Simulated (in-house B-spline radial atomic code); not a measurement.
**Removing one electron from Sg60+**

Closed shell [Kr] 4d10. Computed with an all-electron radial atomic-structure program (B-spline basis): Koopmans values of Dirac-Hartree-Fock plus a diagonal self-energy, in second order or with its direct term screened (direct RPA, with the hole-particle interaction, or full time-dependent Hartree-Fock), linearised in energy; no-pair Dirac-Coulomb Hamiltonian, finite nucleus. Shifts add to the Koopmans value (the ΔSCF shift is orbital relaxation alone); the final value takes TDHF screening with Breit and QED.

Command:
```bash
python run_mb.py task.json out
```
Settings (nuclear radius in fm, box in bohr, cutoff in hartree):
```
basis_form          2
Z                   106
core_configuration  [Kr] 4d10
rms_radius          5.96664
mass_number         269
speed_of_light      137.036
box_radius          2.238
lmax                7
intervals           55
virtual_cutoff      44944.0
```

Run time, properties included: 64 s on 1 thread of Arm Neoverse V1 (shared host).

Energies in eV:

```csv
subshell,Koopmans,ΔSCF shift,second order,direct RPA,hole-particle,TDHF,Breit + QED,final
4d5/2,4099.46,-1.670,?,?,?,?,?,?
4d3/2,4215.36,-1.899,0.288,0.333,0.257,0.266,-4.701,4210.93
```

Q: What does the self-energy do to 4d5/2?

A: It shifts the removal energy by 0.232 eV in second order, 0.337 with direct RPA, 0.260 with the hole-particle term and 0.269 with TDHF screening (quasi-particle weight 0.995); Breit and QED add -3.297 eV. The final value is 4096.43 eV, against 4095 ± 10 eV (NIST, tabulated theory).
